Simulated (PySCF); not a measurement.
Fill in the blanks.

Species: HfCpMe3, C₈H₁₄Hf (singlet state).
Cartesian coordinates in Å at the PBE0-D3(BJ)/def2-SVP level; atoms count from 1:
```
atom  x, y, z in Å
Hf1    0.0017    0.0025   -0.4332
C2     0.6697   -1.0094    1.7932
C3    -0.7460   -0.9925    1.7772
C4    -1.1620    0.3616    1.7899
C5    -0.0060    1.1775    1.8146
C6     1.1291    0.3289    1.8159
H7     1.2983   -1.9000    1.7728
H8    -1.3975   -1.8646    1.7598
H9    -2.1924    0.7163    1.7698
H10    0.0064    2.2669    1.8216
H11    2.1703    0.6480    1.8311
C12    2.0554    0.0209   -1.2927
H13    2.6036    0.9596   -1.0937
H14    1.9510   -0.0622   -2.3934
H15    2.7044   -0.8106   -0.9664
C16   -1.0131    1.7811   -1.3069
H17   -2.0764    1.8771   -1.0244
H18   -0.9780    1.6786   -2.4100
H19   -0.5228    2.7392   -1.0578
C20   -1.0206   -1.7515   -1.3475
H21   -2.0920   -1.8229   -1.0875
H22   -0.5609   -2.7264   -1.1062
H23   -0.9647   -1.6283   -2.4479
```

```tsv
property	level	value
rotational constants A, B, C	PBE0-D3(BJ)/def2-SVP	1.568, 1.032, 1.029 GHz
dipole moment	PBE0/def2-SVPD	?
HOMO energy	PBE0/def2-SVPD	?
LUMO energy	PBE0/def2-SVPD	-0.66 eV
lowest singlet excitation	TDDFT PBE0/def2-SVPD	?
lowest triplet excitation (Tamm–Dancoff)	TDA PBE0/def2-SVPD	?
static isotropic polarisability	PBE0/def2-SVPD	?
13C chemical shifts (computed TMS as zero) by class	GIAO PBE0/pcSseg-1 (def2-TZVP on Hf)	?
1H chemical shifts (computed TMS as zero) by class	GIAO PBE0/pcSseg-1 (def2-TZVP on Hf)	6.33 (H7/H8/H9/H10/H11), 0.13 (H13/H14/H15/H17/H18/H19/H21/H22/H23) ppm
```

Gas-phase values; electronic properties from PySCF, density fitting. Isolated species at its PBE0-D3(BJ)/def2-SVP geometry, gas phase. Atoms past krypton carry effective core potentials; spin–orbit coupling is left out. Atoms bound to Hf lack the heavy atom's spin–orbit term in their shielding, so their NMR values are less reliable. NMR classes are plain means over equivalent atoms (diastereotopic ones count apart unless rotation or inversion swaps them), as if these changed places fast; in this geometry the members of some classes differ.

What is the static isotropic polarisability?

131.5 au.

What is the lowest triplet excitation (Tamm–Dancoff)?

4.49 eV.

Give the 13C chemical shifts (computed TMS as zero) by class.

114.8 (C2/C3/C4/C5/C6), 29.0 (C12/C16/C20) ppm.

What is the lowest singlet excitation?

4.77 eV (260 nm, f = 0.000).

Give the HOMO energy.

-7.05 eV.

The dipole moment?

1.15 D.

No computed singlet falls in the visible range (750 to 380 nm, 1.65 to 3.26 eV); S1 lies 1.51 eV above its blue end. The rotational constants are those of a nearly prolate symmetric top. With B = h/(8π²I), that is 505.379 GHz u Å² over I, the principal moments of inertia are 322.3, 489.6 and 490.9 u Å² (most abundant isotopes); the inertial defect Ic − Ia − Ib is -321.0 u Å² (zero for a rigid planar frame, negative otherwise).

Wall times with 23 atoms in the input: PBE0/pcSseg-1 Hf:def2-TZVP NMR shielding, 75 s; TDDFT PBE0/def2-SVPD, 2.1 min; PBE0-D3(BJ)/def2-SVP geometry optimisation, 6.7 min. They ran on one thread of Arm Neoverse V1. Each time covers all that its run computed. The hosts were shared, so the times are rough.
